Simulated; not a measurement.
A set of 12 reactions (carbene extrusion), with CCSD(T)/CBS values in kJ/mol:

```json
{"reaction": "`CCO[SiH2]C` → `CO[SiH2]C` + `[CH2]` (triplet)", "ΔE": "451.4"}
{"reaction": "`C[O][Mo](=[O])(=[O])[OH]` → `[CH2]` (triplet) + `[O]=[Mo](=[O])([OH])[OH]`", "ΔE": "390.8"}
{"reaction": "`[CH3][GaH][CH2]Cl` → `[CH2]` (triplet) + `[CH3][GaH][Cl]`", "ΔE": "266.4"}
{"reaction": "`CCCBr` → `CCBr` + `[CH2]` (triplet)", "ΔE": "436.8"}
{"reaction": "`[CH3][GeH]1[SiH2][B]1F` → `[CH2]` (triplet) + `F[B]1[SiH2][GeH2]1`", "ΔE": "466.2"}
{"reaction": "`C[SiH2]OCF` → `FCO[SiH3]` + `[CH2]` (triplet)", "ΔE": "486.8"}
{"reaction": "`C[O][GaH][Br]` → `[CH2]` (triplet) + `[OH][GaH][Br]`", "ΔE": "376.2"}
{"reaction": "`[SiH3][CH2][SnH3]` → `[CH2]` (triplet) + `[SiH3][SnH3]`", "ΔE": "438.7"}
{"reaction": "`C=NC(C)F` → `C=NC` + `[CH]F`", "ΔE": "413.7"}
{"reaction": "`COC(O)(Cl)Cl` → `[CH2]` (triplet) + `OC(O)(Cl)Cl`", "ΔE": "394.2"}
{"reaction": "`C=C[CH2][Ga]([F])[F]` → `C=[CH][Ga]([F])[F]` + `[CH2]` (triplet)", "ΔE": "439.5"}
{"reaction": "`C=NC(C)F` → `C=NCF` + `[CH2]` (triplet)", "ΔE": "457.5"}
```

Program: an electronic-structure code. Geometries: PBE0-D4/def2-TZVP. ΔE: electronic, gas phase. CCSD(T)/CBS is the MP2 limit (def2-TZVPP, def2-QZVPP) plus CCSD(T) − MP2 in def2-TZVPP, frozen cores. This one scheme is used for every species. DFT in def2-TZVPP. B3LYP here is the variant with VWN-RPA as its local correlation; programs differ in this. Triplets are unrestricted, without spin–orbit coupling. Elements past krypton have def2 core potentials. For Br, Ga, Ge, Mo, Sn outer-core shells are correlated without core-valence functions, which leaves a few kJ/mol of doubt a bond. Scalar relativity is left out up to krypton. One conformer a species, not always the lowest. Close contacts that the SMILES don't draw, and that count in the energies: Cl···Ga 2.74 Å in `[CH3][GaH][CH2]Cl`.

(1) Give the mean, mean absolute and largest difference (level minus CCSD(T)/CBS, kJ/mol) for: LDA (SPW92), revPBE-D4, B97M-V, PBE0-D4, r2SCANh-D4, CAM-B3LYP-D4, ωB97X-V, PBE, B3LYP, BHLYP, CCSD/def2-SVP, MP2/def2-TZVPP, HF/CBS(def2), MP2/CBS(def2). (An estimate is asked.)

The largest T1 diagnostic in the set is 0.025, for `[O]=[Mo](=[O])([OH])[OH]` (customary mark 0.02).

CCSD(T)/CBS is a level of theory with its own doubt, and the functionals carry their triple-zeta basis error, so these figures describe this set and don't rank the functionals.

Answers

(1) Computed: 
```tsv
level	mean	mean absolute	largest
LDA (SPW92)	72.2	72.2	82.0
revPBE-D4	-7.3	7.3	-18.9
B97M-V	-0.1	3.6	-10.2
PBE0-D4	-2.0	5.8	23.0
r2SCANh-D4	-21.0	25.3	-32.4
CAM-B3LYP-D4	-2.4	5.2	-10.4
ωB97X-V	9.4	9.4	14.8
PBE	-0.6	3.5	-15.4
B3LYP	-17.8	17.8	-27.9
BHLYP	-25.8	25.8	-40.9
CCSD/def2-SVP	-25.7	25.9	-45.6
MP2/def2-TZVPP	3.2	3.9	22.1
HF/CBS(def2)	-141.5	141.5	-172.8
MP2/CBS(def2)	14.0	14.0	28.4
```

Wall-clock times of runs on species here (3 to 15 atoms): revPBE-D4/def2-TZVPP single point (25 runs), 0.46 to 2.9 s each; CAM-B3LYP-D4/def2-TZVPP single point (25 runs), 0.51 to 5.5 s each; CCSD(T)/def2-SVP single point (25 runs), 0.46 to 18 s each; wB97X-V/def2-TZVPP single point (25 runs), 0.96 to 13 s each; MP2/def2-QZVPP single point (23 runs), 9.5 to 33 s each; PBE0-D4/def2-TZVP vibrational analysis (25 runs), 1.9 s to 3.4 min each. They ran on 2 to 4 threads of various AMD EPYC, Arm Neoverse and Intel Xeon processors (where recorded). Some hosts were shared with other jobs. The program was a development build.
